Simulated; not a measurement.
## Molecular dynamics of ClH$_{5}$SSn

input.yaml

```yaml
crystal:
  periodic: [false, false, false]
  atoms:
    - { symbol: Sn, position_ang: [0.094819, -0.270491, -0.141689] }
    - { symbol: H, position_ang: [0.705902, 0.023732, 1.742043] }
    - { symbol: H, position_ang: [1.490163, 0.469233, -0.74288] }
    - { symbol: H, position_ang: [-1.393358, 0.437099, 0.243968] }
    - { symbol: Cl, position_ang: [-0.60625, -1.499519, -2.089342] }
    - { symbol: S, position_ang: [0.70645, -2.533337, 1.186224] }
    - { symbol: H, position_ang: [-0.542602, -2.817449, 1.572054] }
    - { symbol: H, position_ang: [0.794673, -1.122767, 1.845623] }
basis:
  gaussian: { orbitals: def2-SVP }
hamiltonian:
  xc: hf
md:
  timestep: 0.5
  n_steps: 200
  ensemble: nve
  temperature: 300.0
  initial_velocities: maxwell_boltzmann
  seed: 11886
```

Run as:

```bash
$ dft run input.yaml --threads 1 --pin off --max-ram 2048MiB --backend cpu --events-out ev --progress --plain --runs-dir out
```

It starts at the highest image of a converged band. Of that band: Beside the main top the profile has a ripple of under 15 meV (maxima at images 2, 5), which may be a very shallow well or noise. Neighbouring images differ by up to 2.7 eV, so the band resolves the path poorly. A vibrational analysis at the climbing image gives one clearly imaginary mode, 1881i cm⁻¹: a first-order saddle point.

Output, in part (one step line in 3, the closing report, with atoms numbered from 0):

```
md step     0: t =     0.00 fs  T =   300.0 K  F+E_penalty+E_count = -29196.21337655 eV  E_kin = 0.232668 eV  conserved = -29195.98070856 eV  (29 SCF iters)
md step     3: t =     1.50 fs  T =   269.3 K  F+E_penalty+E_count = -29196.18920992 eV  E_kin = 0.208861 eV  conserved = -29195.98034877 eV  (28 SCF iters)
md step     6: t =     3.00 fs  T =   230.3 K  F+E_penalty+E_count = -29196.15848706 eV  E_kin = 0.178596 eV  conserved = -29195.97989100 eV  (27 SCF iters)
md step     9: t =     4.50 fs  T =   261.1 K  F+E_penalty+E_count = -29196.18226894 eV  E_kin = 0.202537 eV  conserved = -29195.97973210 eV  (28 SCF iters)
md step    12: t =     6.00 fs  T =   396.4 K  F+E_penalty+E_count = -29196.28724449 eV  E_kin = 0.307395 eV  conserved = -29195.97984927 eV  (27 SCF iters)
md step    15: t =     7.50 fs  T =   612.6 K  F+E_penalty+E_count = -29196.45687577 eV  E_kin = 0.475091 eV  conserved = -29195.98178476 eV  (27 SCF iters)
md step    18: t =     9.00 fs  T =   702.1 K  F+E_penalty+E_count = -29196.52524997 eV  E_kin = 0.544508 eV  conserved = -29195.98074213 eV  (27 SCF iters)
md step    21: t =    10.50 fs  T =  1049.7 K  F+E_penalty+E_count = -29196.79558107 eV  E_kin = 0.814078 eV  conserved = -29195.98150337 eV  (29 SCF iters)
md step    24: t =    12.00 fs  T =  1506.4 K  F+E_penalty+E_count = -29197.15183682 eV  E_kin = 1.168297 eV  conserved = -29195.98354009 eV  (28 SCF iters)
md step    27: t =    13.50 fs  T =  1664.6 K  F+E_penalty+E_count = -29197.27024260 eV  E_kin = 1.291032 eV  conserved = -29195.97921063 eV  (28 SCF iters)
md step    30: t =    15.00 fs  T =  2091.4 K  F+E_penalty+E_count = -29197.60387973 eV  E_kin = 1.622018 eV  conserved = -29195.98186132 eV  (26 SCF iters)
md step    33: t =    16.50 fs  T =  2358.6 K  F+E_penalty+E_count = -29197.81458013 eV  E_kin = 1.829223 eV  conserved = -29195.98535681 eV  (26 SCF iters)
md step    36: t =    18.00 fs  T =  2439.3 K  F+E_penalty+E_count = -29197.87250018 eV  E_kin = 1.891821 eV  conserved = -29195.98067927 eV  (27 SCF iters)
md step    39: t =    19.50 fs  T =  2667.9 K  F+E_penalty+E_count = -29198.05324999 eV  E_kin = 2.069125 eV  conserved = -29195.98412503 eV  (26 SCF iters)
md step    42: t =    21.00 fs  T =  2541.4 K  F+E_penalty+E_count = -29197.94940622 eV  E_kin = 1.970995 eV  conserved = -29195.97841136 eV  (27 SCF iters)
md step    45: t =    22.50 fs  T =  2791.1 K  F+E_penalty+E_count = -29198.14744210 eV  E_kin = 2.164650 eV  conserved = -29195.98279169 eV  (26 SCF iters)
md step    48: t =    24.00 fs  T =  2794.6 K  F+E_penalty+E_count = -29198.15112195 eV  E_kin = 2.167413 eV  conserved = -29195.98370935 eV  (37 SCF iters)
md step    51: t =    25.50 fs  T =  2750.6 K  F+E_penalty+E_count = -29198.11524765 eV  E_kin = 2.133218 eV  conserved = -29195.98202978 eV  (27 SCF iters)
md step    54: t =    27.00 fs  T =  2812.9 K  F+E_penalty+E_count = -29198.16443606 eV  E_kin = 2.181607 eV  conserved = -29195.98282942 eV  (37 SCF iters)
md step    57: t =    28.50 fs  T =  2656.8 K  F+E_penalty+E_count = -29198.03892375 eV  E_kin = 2.060532 eV  conserved = -29195.97839223 eV  (28 SCF iters)
md step    60: t =    30.00 fs  T =  2887.0 K  F+E_penalty+E_count = -29198.22253496 eV  E_kin = 2.239043 eV  conserved = -29195.98349241 eV  (38 SCF iters)
md step    63: t =    31.50 fs  T =  2818.4 K  F+E_penalty+E_count = -29198.16708727 eV  E_kin = 2.185852 eV  conserved = -29195.98123529 eV  (36 SCF iters)
md step    66: t =    33.00 fs  T =  2922.7 K  F+E_penalty+E_count = -29198.25043810 eV  E_kin = 2.266765 eV  conserved = -29195.98367314 eV  (27 SCF iters)
md step    69: t =    34.50 fs  T =  3026.5 K  F+E_penalty+E_count = -29198.32944827 eV  E_kin = 2.347208 eV  conserved = -29195.98224059 eV  (26 SCF iters)
md step    72: t =    36.00 fs  T =  2958.6 K  F+E_penalty+E_count = -29198.27307426 eV  E_kin = 2.294583 eV  conserved = -29195.97849148 eV  (26 SCF iters)
md step    75: t =    37.50 fs  T =  3255.8 K  F+E_penalty+E_count = -29198.50919302 eV  E_kin = 2.525049 eV  conserved = -29195.98414399 eV  (25 SCF iters)
md step    78: t =    39.00 fs  T =  3217.8 K  F+E_penalty+E_count = -29198.47493419 eV  E_kin = 2.495631 eV  conserved = -29195.97930359 eV  (36 SCF iters)
md step    81: t =    40.50 fs  T =  3447.2 K  F+E_penalty+E_count = -29198.65921116 eV  E_kin = 2.673494 eV  conserved = -29195.98571712 eV  (36 SCF iters)
md step    84: t =    42.00 fs  T =  3443.6 K  F+E_penalty+E_count = -29198.65233735 eV  E_kin = 2.670691 eV  conserved = -29195.98164609 eV  (36 SCF iters)
md step    87: t =    43.50 fs  T =  3323.3 K  F+E_penalty+E_count = -29198.55596602 eV  E_kin = 2.577386 eV  conserved = -29195.97857961 eV  (27 SCF iters)
md step    90: t =    45.00 fs  T =  3543.9 K  F+E_penalty+E_count = -29198.73379381 eV  E_kin = 2.748539 eV  conserved = -29195.98525490 eV  (37 SCF iters)
md step    93: t =    46.50 fs  T =  3348.3 K  F+E_penalty+E_count = -29198.57462438 eV  E_kin = 2.596798 eV  conserved = -29195.97782649 eV  (37 SCF iters)
md step    96: t =    48.00 fs  T =  3462.8 K  F+E_penalty+E_count = -29198.67206851 eV  E_kin = 2.685572 eV  conserved = -29195.98649658 eV  (36 SCF iters)
md step    99: t =    49.50 fs  T =  3248.0 K  F+E_penalty+E_count = -29198.49945980 eV  E_kin = 2.519054 eV  conserved = -29195.98040621 eV  (35 SCF iters)
md step   102: t =    51.00 fs  T =  3091.8 K  F+E_penalty+E_count = -29198.37673716 eV  E_kin = 2.397862 eV  conserved = -29195.97887555 eV  (26 SCF iters)
md step   105: t =    52.50 fs  T =  3232.5 K  F+E_penalty+E_count = -29198.49312317 eV  E_kin = 2.507020 eV  conserved = -29195.98610327 eV  (25 SCF iters)
md step   108: t =    54.00 fs  T =  2935.3 K  F+E_penalty+E_count = -29198.25268300 eV  E_kin = 2.276505 eV  conserved = -29195.97617780 eV  (26 SCF iters)
md step   111: t =    55.50 fs  T =  3080.5 K  F+E_penalty+E_count = -29198.37540996 eV  E_kin = 2.389089 eV  conserved = -29195.98632082 eV  (26 SCF iters)
md step   114: t =    57.00 fs  T =  2892.2 K  F+E_penalty+E_count = -29198.22295914 eV  E_kin = 2.243083 eV  conserved = -29195.97987616 eV  (25 SCF iters)
md step   117: t =    58.50 fs  T =  2848.8 K  F+E_penalty+E_count = -29198.18905900 eV  E_kin = 2.209442 eV  conserved = -29195.97961672 eV  (26 SCF iters)
md step   120: t =    60.00 fs  T =  2991.1 K  F+E_penalty+E_count = -29198.30604338 eV  E_kin = 2.319770 eV  conserved = -29195.98627295 eV  (25 SCF iters)
md step   123: t =    61.50 fs  T =  2762.3 K  F+E_penalty+E_count = -29198.11781613 eV  E_kin = 2.142299 eV  conserved = -29195.97551669 eV  (26 SCF iters)
md step   126: t =    63.00 fs  T =  3038.4 K  F+E_penalty+E_count = -29198.34288717 eV  E_kin = 2.356469 eV  conserved = -29195.98641866 eV  (25 SCF iters)
md step   129: t =    64.50 fs  T =  2887.1 K  F+E_penalty+E_count = -29198.21879844 eV  E_kin = 2.239158 eV  conserved = -29195.97964044 eV  (26 SCF iters)
md step   132: t =    66.00 fs  T =  2916.2 K  F+E_penalty+E_count = -29198.24177663 eV  E_kin = 2.261715 eV  conserved = -29195.98006203 eV  (26 SCF iters)
md step   135: t =    67.50 fs  T =  3059.6 K  F+E_penalty+E_count = -29198.35907050 eV  E_kin = 2.372866 eV  conserved = -29195.98620457 eV  (25 SCF iters)
md step   138: t =    69.00 fs  T =  2907.8 K  F+E_penalty+E_count = -29198.23173967 eV  E_kin = 2.255162 eV  conserved = -29195.97657732 eV  (26 SCF iters)
md step   141: t =    70.50 fs  T =  3175.2 K  F+E_penalty+E_count = -29198.44854354 eV  E_kin = 2.462568 eV  conserved = -29195.98597559 eV  (25 SCF iters)
md step   144: t =    72.00 fs  T =  2986.9 K  F+E_penalty+E_count = -29198.29538063 eV  E_kin = 2.316522 eV  conserved = -29195.97885904 eV  (26 SCF iters)
md step   147: t =    73.50 fs  T =  3100.9 K  F+E_penalty+E_count = -29198.38557510 eV  E_kin = 2.404935 eV  conserved = -29195.98063963 eV  (26 SCF iters)
md step   150: t =    75.00 fs  T =  3246.1 K  F+E_penalty+E_count = -29198.50353756 eV  E_kin = 2.517551 eV  conserved = -29195.98598643 eV  (25 SCF iters)
md step   153: t =    76.50 fs  T =  3149.9 K  F+E_penalty+E_count = -29198.42107729 eV  E_kin = 2.442918 eV  conserved = -29195.97815966 eV  (28 SCF iters)
md step   156: t =    78.00 fs  T =  3389.0 K  F+E_penalty+E_count = -29198.61316721 eV  E_kin = 2.628405 eV  conserved = -29195.98476258 eV  (25 SCF iters)
md step   159: t =    79.50 fs  T =  3260.0 K  F+E_penalty+E_count = -29198.50689214 eV  E_kin = 2.528349 eV  conserved = -29195.97854343 eV  (26 SCF iters)
md step   162: t =    81.00 fs  T =  3484.6 K  F+E_penalty+E_count = -29198.68456696 eV  E_kin = 2.702541 eV  conserved = -29195.98202645 eV  (27 SCF iters)
md step   165: t =    82.50 fs  T =  3546.1 K  F+E_penalty+E_count = -29198.73534547 eV  E_kin = 2.750198 eV  conserved = -29195.98514716 eV  (26 SCF iters)
md step   168: t =    84.00 fs  T =  3438.5 K  F+E_penalty+E_count = -29198.64688036 eV  E_kin = 2.666800 eV  conserved = -29195.98008082 eV  (27 SCF iters)
md step   171: t =    85.50 fs  T =  3560.1 K  F+E_penalty+E_count = -29198.74495075 eV  E_kin = 2.761072 eV  conserved = -29195.98387836 eV  (26 SCF iters)
md step   174: t =    87.00 fs  T =  3354.0 K  F+E_penalty+E_count = -29198.57999948 eV  E_kin = 2.601253 eV  conserved = -29195.97874630 eV  (26 SCF iters)
md step   177: t =    88.50 fs  T =  3468.9 K  F+E_penalty+E_count = -29198.67331561 eV  E_kin = 2.690347 eV  conserved = -29195.98296817 eV  (27 SCF iters)
md step   180: t =    90.00 fs  T =  3311.8 K  F+E_penalty+E_count = -29198.55162866 eV  E_kin = 2.568524 eV  conserved = -29195.98310456 eV  (26 SCF iters)
md step   183: t =    91.50 fs  T =  3180.1 K  F+E_penalty+E_count = -29198.44854296 eV  E_kin = 2.466343 eV  conserved = -29195.98219946 eV  (27 SCF iters)
md step   186: t =    93.00 fs  T =  3150.9 K  F+E_penalty+E_count = -29198.42671560 eV  E_kin = 2.443685 eV  conserved = -29195.98303088 eV  (25 SCF iters)
md step   189: t =    94.50 fs  T =  2865.7 K  F+E_penalty+E_count = -29198.20090530 eV  E_kin = 2.222521 eV  conserved = -29195.97838466 eV  (27 SCF iters)
md step   192: t =    96.00 fs  T =  2962.7 K  F+E_penalty+E_count = -29198.28110356 eV  E_kin = 2.297768 eV  conserved = -29195.98333514 eV  (26 SCF iters)
md step   195: t =    97.50 fs  T =  2791.3 K  F+E_penalty+E_count = -29198.14568435 eV  E_kin = 2.164823 eV  conserved = -29195.98086180 eV  (27 SCF iters)
md step   198: t =    99.00 fs  T =  2814.2 K  F+E_penalty+E_count = -29198.16684737 eV  E_kin = 2.182611 eV  conserved = -29195.98423687 eV  (27 SCF iters)
md step   200: t =   100.00 fs  T =  2859.8 K  F+E_penalty+E_count = -29198.20278393 eV  E_kin = 2.217949 eV  conserved = -29195.98483540 eV  (29 SCF iters)
Total energy: -29198.20278393 eV, -1073.0141610569 hartree
Atom 0 at     0.064549    -0.508211    -0.232067 Å, force     1.069508    -2.324354    -0.000929 eV/Å
Atom 1 at     3.491506     7.386069     9.133732 Å, force     0.410804     0.560026     0.632457 eV/Å
Atom 2 at     1.566590     0.187640    -0.721557 Å, force    -0.587121     0.107444     0.632097 eV/Å
Atom 3 at    -1.377185     0.014677     0.389052 Å, force    -0.198581     0.663636     0.447375 eV/Å
Atom 4 at    -0.730743    -1.116490    -2.409762 Å, force     0.156604    -0.157357     0.366600 eV/Å
Atom 5 at     0.763759    -2.553246     1.400526 Å, force    -0.069083     1.746802    -1.319437 eV/Å
Atom 6 at    -0.335381    -3.287216     1.301908 Å, force    -0.371336    -0.036180    -0.125739 eV/Å
Atom 7 at     3.829569     7.846982     9.654094 Å, force    -0.410795    -0.560018    -0.632424 eV/Å
Dipole moment:    -0.078920     0.552149     0.294808 e Å
```

The run went to its last step. The conserved energy stayed within 0.78 meV per atom of its start (net change -0.52 meV per atom), so the integration is sound. The kinetic energy rose, since the run started high on the potential surface and went downhill. It ends in pieces (ClH3SSn + H2), so much of that is their flight and rotation, not heat. A run of 0.1 ps of so small a system gives no equilibrium averages. The orbitals stay closed-shell, which can raise the energy where a bond breaks towards radicals; this wasn't checked here.

Between its relaxed ends the band would form Sn1–S6, H2–H8 and break Sn1–H2, S6–H8. These pairs go: Sn1–S6 2.69 → 2.71 Å, H2–H8 1.15 → 0.77 Å, Sn1–H2 2.00 → 12.72 Å, S6–H8 1.56 → 13.63 Å. In the last frame they stand as after the step (other bonds may differ from the relaxed reactants and products). It ends as ClH3SSn + H2. Pairs count as bonded within 1.25 times the sum of covalent radii (0.12 Å more for H–H).

Last frame:

```xyz
8
Properties=species:S:1:pos:R:3
Sn 0.065 -0.508 -0.232
H 3.491 7.386 9.134
H 1.567 0.188 -0.722
H -1.377 0.015 0.389
Cl -0.731 -1.117 -2.410
S 0.764 -2.553 1.401
H -0.335 -3.287 1.302
H 3.830 7.847 9.654
```

The run took 5.2 min on 1 thread of Arm Neoverse V2, on a shared host, peak memory 0.17 GiB.
